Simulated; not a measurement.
Results of a calculation; reference values are marked as such.
Question: The table gives one normalised radial function P(r) = r R(r) (large component) of Ds+ in [Ar] 3d10 4s2 4p(1/2: 2, 3/2: 3) 4d10 4f14 5s2 5p6 5d10 5f14 6s2 6p6 6d9 7s1 (r in bohr). Code: a radial shooting solver on a logarithmic mesh with Libxc functionals. Model: Dirac Kohn-Sham, PBEsol, spin-unpolarised, spherical densities, finite nucleus; open shells fill j = l - 1/2 first; Fermi nuclear charge, rms radius 6.05 fm (estimated from 0.836 A^(1/3) + 0.57 fm).

r            P
0.0008483   0.0000
0.0009955   0.0000
0.001159    0.0000
0.001349    0.0000
0.001583    0.0000
0.001843    0.0001
0.002146    0.0001
0.002518    0.0002
0.002931    0.0003
0.003413    0.0004
0.004005    0.0006
0.004662    0.0009
0.005428    0.0014
0.006369    0.0022
0.007415    0.0033
0.008632    0.0049
0.01013     0.0073
0.01179     0.0107
0.01373     0.0156
0.01611     0.0227
0.01876     0.0320
0.02183     0.0444
0.02562     0.0615
0.02983     0.0820
0.03473     0.1063
0.04075     0.1350
0.04744     0.1629
0.05523     0.1870
0.06481     0.2020
0.07545     0.1986
0.08784     0.1705
0.1031      0.1091
0.12        0.0215
0.1397     -0.0841
0.1639     -0.1917
0.1908     -0.2608
0.2222     -0.2683
0.2607     -0.1908
0.3035     -0.0425
0.3534      0.1438
0.4147      0.3188
0.4827      0.4022
0.562       0.3643
0.6595      0.1914
0.7678     -0.0612
0.8938     -0.3402
1.049      -0.5970
1.221      -0.7615
1.422      -0.8311
1.668      -0.8097
1.942      -0.7222
2.261      -0.5966
2.653      -0.4506
3.089      -0.3190
3.596      -0.2079
4.22       -0.1203
4.912      -0.0645
5.719      -0.0306
6.711      -0.0120
7.813      -0.0041

Which n and l does it have? It may be an empty orbital.

Answer: n = 6, l = 2: the number of nodes gives n - l - 1 = 3, the rise at small r points to l (this Dirac orbital starts outside the nucleus as r^gamma with gamma = sqrt((l + 1)^2 - (Z/c)^2) = 2.89; the j = 5/2 orbital of l + 1 starts with the same power, but with a smaller coefficient, and then steepens), and the extent must fit the shell. The curve is that of 6d5/2; the two j differ most near the nucleus, where j = l - 1/2 has the larger amplitude, and in heavy atoms j = l - 1/2 is also the more compact. 6d5/2: eigenvalue -15.117 eV, 3 radial nodes at r = 0.124, 0.315, 0.742 bohr, <r> = 1.83 bohr, 90 % of the charge inside 2.78 bohr.

Time and hardware: the run behind this took 0.16 s of wall time on one thread (processor not recorded).
